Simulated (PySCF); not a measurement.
Work out the structure from these simulated measurements.

Elements present: C, H, O and Si. Monoisotopic mass: 176.1233 u.

- Triplet: lowest triplet excitation (Tamm–Dancoff): 6.99 eV [TDA PBE0/def2-SVPD]
- 13C NMR: chemical shifts (computed TMS as zero) by class: 66.2 (2 C), 27.1 (4 C), 0.0 (2 C) ppm [GIAO PBE0/pcSseg-1]
- Dipole: 0.60 D [PBE0/def2-SVPD]
- NMR, other nuclei: isotropic shieldings of nuclei other than C and H, by class: 239 (2 O), 352 (1 Si) ppm [GIAO PBE0/pcSseg-1]
- Rotational structure: rotational constants A, B, C: 1.070, 0.693, 0.551 GHz [PBE0-D3(BJ)/def2-SVP]
- XPS: Si2p3/2 106.7, C1s 289.8 (×2), C1s 290.4 (×4), C1s 291.9 (×2), O1s 537.2 (×2), Si1s 1846.8 eV [ΔSCF SCAN, pcX-2 on the ionised atom, pcseg-1 elsewhere, spin-free X2C, 2p3/2 from a spin–orbit splitting computed afterwards within the 2p shell]

Electronic properties: PySCF, gas phase, density fitting. Levels stand in brackets. NMR shifts are as computed; neighbouring signals can stand in another order in a measured spectrum. Isolated species at its PBE0-D3(BJ)/def2-SVP geometry (one conformer only). NMR values are class means; diastereotopic atoms form classes of their own.

Question: Which formula fits the mass and the elements?

Answer: C8H20O2Si (calculated 176.1233). No other formula that holds each of these elements comes within 0.0003 u with a fitting electron parity and a possible valence count.

Question: What is the compound? Reason from the data.

Answer: 8 carbons fall into 3 classes; from least to most shielded: carbon bonded to 2 C, O and H (66.2 ppm, 2 C, up to 2.6 ppm apart in this geometry), carbon bonded to C and 3 H (27.1 ppm, 4 C), carbon bonded to Si and 3 H (0.0 ppm, 2 C, up to 3.0 ppm apart in this geometry). The other shieldings belong to: 239 ppm, oxygen bonded to C and Si; 352 ppm, silicon bonded to 2 C and 2 O. The core levels belong to: Si2p3/2 106.7 eV, silicon bonded to 2 C and 2 O; C1s 289.8 eV, carbon bonded to Si and 3 H; C1s 290.4 eV, carbon bonded to C and 3 H; C1s 291.9 eV, carbon bonded to 2 C, O and H; O1s 537.2 eV, oxygen bonded to C and Si; Si1s 1846.8 eV, silicon bonded to 2 C and 2 O. One atom of each topological class was ionised and stands for its class. The optimised geometry has point group C1 and is an asymmetric top. Structure: `CC(C)O[Si](C)(C)OC(C)C` (SiMe2(OiPr)2). Computed isomers that give other values at the same levels: `CCO[Si](CC)(CC)OCC` (core binding energies: Si2p3/2 106.6, C1s 289.8 (×2), C1s 290.3 (×2), C1s 290.4 (×2), C1s 291.9 (×2), O1s 537.3 (×2), Si1s 1846.6 eV). The assignments are read from this structure; whether some other isomer fits the data as well wasn't checked.

Run times: 5 timed runs behind this (inputs of 31 atoms) needed 62 s to 11 min of wall time each (median 1.9 min), on 2 threads of AMD EPYC 7R43. For example: PBE0/pcSseg-1 NMR shielding, 62 s; TDDFT PBE0/def2-SVPD, 1.9 min; PBE0-D3(BJ)/def2-SVP geometry optimisation, 11 min. The times give a sense of scale, and aren't a controlled comparison. The hosts were shared with other jobs, which can slow a run.
